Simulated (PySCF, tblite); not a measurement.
Isomers of C3H10OS2Si2. Calculated harmonic vibrations of the isolated species, GFN2-xTB (tblite), most abundant isotopes, no scaling. The method is semi-empirical: single wavenumbers can be off by several per cent or more. Modes of hydrogen on silicon and sulfur can be 10 to 20 % off. One conformer each.

Electronic energies: PBE0/pcSseg-1 single points on the GFN2-xTB geometries (PySCF, gas phase).

| SMILES | electronic energy, lowest = 0 (kJ/mol) |
| --- | --- |
| CC(=S)C[Si@@H](O)[SiH2]S | 0.0 |
| CC(=S)O[SiH2]CS[SiH3] | 42.2 |
| [SiH3]C[SiH2]OC(=S)CS | 90.2 |
| CC(=S)O[SiH2]SC[SiH3] | 74.9 |

Question: How do GFN2-xTB zero-point energies change the relative energies?

Answer: 
| SMILES | ZPE (kJ/mol) | of it from modes above 1550 cm⁻¹ | electronic (kJ/mol) | with ZPE, lowest = 0 (kJ/mol) | lowest mode (cm⁻¹) | rings |
| --- | --- | --- | --- | --- | --- | --- |
| CC(=S)C[Si@@H](O)[SiH2]S | 312.7 | 167.2 | 0.0 | 0.0 | 26 | 0 |
| CC(=S)O[SiH2]CS[SiH3] | 308.8 | 159.6 | 42.2 | 38.4 | 21 | 0 |
| CC(=S)O[SiH2]SC[SiH3] | 308.8 | 159.2 | 74.9 | 71.1 | 23 | 0 |
| [SiH3]C[SiH2]OC(=S)CS | 300.3 | 154.4 | 90.2 | 77.8 | 26 | 0 |

The zero-point energies span 12.4 kJ/mol, from `[SiH3]C[SiH2]OC(=S)CS` to `CC(=S)C[Si@@H](O)[SiH2]S`. The order is unchanged.

Question: And how do the electronic energies of GFN2-xTB itself compare?

Answer: `CC(=S)C[Si@@H](O)[SiH2]S` 50.6; `CC(=S)O[SiH2]CS[SiH3]` 0.0; `CC(=S)O[SiH2]SC[SiH3]` 21.9; `[SiH3]C[SiH2]OC(=S)CS` 97.9 kJ/mol, lowest = 0. Against the energies above, taken from the same isomer `CC(=S)C[Si@@H](O)[SiH2]S`, the largest difference is 103.6 kJ/mol.

Wall times with 18 atoms in the input: PBE0/pcSseg-1 NMR shielding in PySCF (4 runs), 58 s to 1.8 min each. They ran on one thread of Arm Neoverse N1 or Arm Neoverse V2. The hosts were shared with other jobs, which can slow a run.
